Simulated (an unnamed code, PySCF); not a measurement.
Constitutional and geometric isomers with formula C2H4BN. All species are isolated molecules in the gas phase. One relaxed conformer stands for each flexible species; it need not be the lowest. Strings in code marks are SMILES.

Quantity: electronic energy of isomers of C2H4BN relative to `C=CB=N`, in eV. The restricted reference of `[H]/N=C\C=B`, `CB=C=N`, `[H]/N=C\B=C` and `[H]/B=C/N=C` is unstable towards unrestricted orbitals.

Level 1: frozen-core MP2/cc-pVTZ // CAM-B3LYP-D3(BJ)/def2-TZVP (unnamed code)
Level 2: B3LYP/6-311+G** // CAM-B3LYP-D3(BJ)/def2-TZVP (PySCF)
Level 3: PBE/6-31G* // CAM-B3LYP-D3(BJ)/def2-TZVP (PySCF)
Level 4: HF/cc-pVTZ // CAM-B3LYP-D3(BJ)/def2-TZVP (unnamed code)

| species | level 2 | level 3 | level 4 |
|---|---|---|---|
| `[H]/B=C/N=C` | 2.81 | 2.54 | 2.79 |
| `BNC#C` | 1.28 | 1.24 | 1.08 |
| `BN=C=C` | 0.62 | 0.269 | 0.64 |
| `B=NC=C` | 0.392 | 0.126 | 0.408 |
| `CB=C=N` | 2.47 | 2.25 | 2.63 |
| `[H]/N=C\B=C` | 2.15 | 2.02 | 2.24 |
| `NC1=CB1` | 1.21 | 0.92 | 1.14 |
| `[H]/N=C\C=B` | 2.28 | 2.09 | 2.25 |

What does level 1 give for each, and how far do the other levels lie from it on average?


- `[H]/B=C/N=C`: 3.01
- `BNC#C`: 1.23
- `BN=C=C`: 0.84
- `B=NC=C`: 0.387
- `CB=C=N`: 2.73
- `[H]/N=C\B=C`: 2.37
- `NC1=CB1`: 1.22
- `[H]/N=C\C=B`: 2.43
Mean absolute difference from level 1, which has limits of its own, over these rows (drawn at random from the members that have all these levels): level 2 0.138 eV, level 3 0.346 eV, level 4 0.135 eV.
